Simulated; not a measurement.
Ideal-gas functions of C₂H₄AlN (`C#[C][AlH][NH2]`) at 298.15 K and 1 bar, from a frequency run at PBE0-D4/def2-TZVP.

Molar mass 69.04 g/mol, point group Cs (symmetry number 1), electronic degeneracy 1, moments of inertia 24.467, 166.835, 191.302 u Å². Harmonic wavenumbers (cm⁻¹, unscaled): 122, 186, 284, 400, 429, 527, 558, 596, 723, 738, 740, 844, 1566, 1965, 2129, 3458, 3610, 3702.

Use S(trans) = R[1.5 ln M + 2.5 ln T − 1.1517]; rotational temperatures θ = 24.2544 K / I; S(rot) = R[ln(√π/σ · √(T³/θAθBθC)) + 1.5]; for each mode x = 1.438777 ν̃/T, S = R[x/(eˣ − 1) − ln(1 − e⁻ˣ)] and H = RT x/(eˣ − 1); 1 cm⁻¹ = 0.0119627 kJ/mol; R = 8.31446 J/(mol·K).

Task: By hand: the entropy, in J/(mol·K).

Result: Translation 161.7. Rotation: θ = 0.9913, 0.1454, 0.1268 K, giving 104.9. Vibration, mode by mode: 12.84, 9.49, 6.32, 4.03, 3.61, 2.49, 2.21, 1.91, 1.17, 1.11, 1.10, 0.73, 0.04, 0.01, 0.00, 0.00, 0.00, 0.00, in all 47.0. Electronic 0.0. Sum 313.6 J/(mol·K).

Task: By hand: H − E and G − E in kJ/mol, counted from the electronic energy.

Result: Zero-point energy ½ × 22577 × 0.0119627 = 135.0; thermal vibration 8.5; translation, rotation and pV give 4 RT = 9.9. H − E = 153.4 kJ/mol, and G − E = 153.4 − 298.15 × 313.6/1000 = 59.9 kJ/mol.

Vibration gives 15 % of the entropy, 12.8 J/(mol·K) of it from the mode under 150 cm⁻¹: soft modes count most, and the harmonic formula is weakest for them. The sum counts one conformer and one mirror image; others add a mixing term.

Wall-clock times of runs on this molecule (8 atoms): PBE0-D4/def2-TZVP relaxation, 20 s; PBE0-D4/def2-TZVP vibrational analysis, 94 s. They ran on 2 threads of Arm Neoverse V1. The hosts were shared, so the times are rough. The program was a development build.
